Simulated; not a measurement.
The numbers below are computed, except where a source is named.
Es5+, configuration [Rn] 5f8. Level of theory: scalar-relativistic Kohn-Sham, SCAN, spin-polarised, spherical densities, finite nucleus; open shells are filled with parallel spins first (spin-orbit coupling, left out, can overturn this in heavy ions); meta-GGA in the generalised Kohn-Sham scheme; Fermi nuclear charge, rms radius 5.85 fm (estimated from 0.836 A^(1/3) + 0.57 fm) (a radial shooting solver on a logarithmic mesh with Libxc functionals).

Normalised radial functions P(r) = r R(r), r in bohr:

```
   r/bohr * 6s down, o 6p up (the largest magnitude, 1.09, reaches the edge; | marks zero, & curves that meet)
 0.002495                             o  *
 0.003874                             |o  *
 0.005968                             |o  *
 0.009193                             | &
  0.01427                             *  o
  0.02199                         *   |    o
  0.03387                        *    |   o
  0.05258                            *o
    0.081                        o    |      *
   0.1248                        o    |   *
   0.1937                    *        |     o
   0.2984                          *  |     o
   0.4596                  o          |              *
   0.7137                         &   |
    1.099  *                          |                    o
    1.693             *               |                    o
    2.629                          *  |     o
     4.05                             &
```

6s down: eigenvalue -118.51 eV, 5 radial nodes at r = 0.0134, 0.0561, 0.145, 0.316, 0.673 bohr, <r> = 1.24 bohr, 90 % of the charge inside 1.76 bohr. 6p up: eigenvalue -82.742 eV, 4 radial nodes at r = 0.0539, 0.153, 0.347, 0.769 bohr, <r> = 1.49 bohr, 90 % of the charge inside 2.11 bohr.

Timing: the run behind this needed 0.43 s (wall time) on one thread (processor not recorded).
